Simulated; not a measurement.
One change: `N=[C](N)[InH2]` becomes `N=C(N)F`.

PBE0-D4/def2-TZVP geometries, multiplicity 1. Each molecule was computed in one conformer, which needn't be the lowest.

Elements past krypton have def2 core potentials.

```csv
property,`N=[C](N)[InH2]`
HOMO–LUMO gap (B3LYP/def2-TZVPP) / eV,4.02
LUMO energy (PBE/def2-TZVPP) / eV,-2.75
HOMO–LUMO gap (PBE/def2-TZVPP) / eV,2.53
HOMO energy (B3LYP/def2-TZVPP) / eV,-6.34
size of the dipole moment (PBE/def2-TZVPP) / D,2.11
LUMO energy (B3LYP/def2-TZVPP) / eV,-2.32
```

Problem. Give the same properties after the change, and the shifts. (Best estimate.)

Solution. The calculation gave: 
```
                                      property  `N=C(N)F`  shift
         HOMO–LUMO gap (B3LYP/def2-TZVPP) / eV       7.82   3.80
             LUMO energy (PBE/def2-TZVPP) / eV      -0.02   2.73
           HOMO–LUMO gap (PBE/def2-TZVPP) / eV       6.15   3.62
           HOMO energy (B3LYP/def2-TZVPP) / eV      -7.31  -0.97
size of the dipole moment (PBE/def2-TZVPP) / D       2.11   0.00
           LUMO energy (B3LYP/def2-TZVPP) / eV       0.51   2.83
```

With PBE0 the HOMO falls by 1.02 eV and the LUMO rises by 2.93 eV, so the gap widens by about 3.95 eV. PBE moves the HOMO by -0.89 eV and ωB97M-V by -1.10 eV. The zero-point energy changes by -21.9 kJ/mol with -6 modes. Dipoles are sizes alone; their direction can turn.

B3LYP here is the variant with VWN-RPA as its local correlation; programs differ in this.

Positive LUMOs are unbound, so they and the gaps depend on the basis.

Wall times of runs on species here (7 to 9 atoms): PBE0-D4/def2-TZVPP single point (2 runs), 1.9 to 4 s each; B97M-V/def2-TZVPP single point (2 runs), 6 to 13 s each; wB97M-V/def2-TZVPP single point (2 runs), 7.5 to 17 s each; PBE0-D4/def2-TZVP relaxation (2 runs), 21 to 97 s each; PBE0-D4/def2-TZVP vibrational analysis (2 runs), 57 s to 3 min each. They ran on 2 threads of Arm Neoverse V1. The hosts were shared, and the program was a development build.
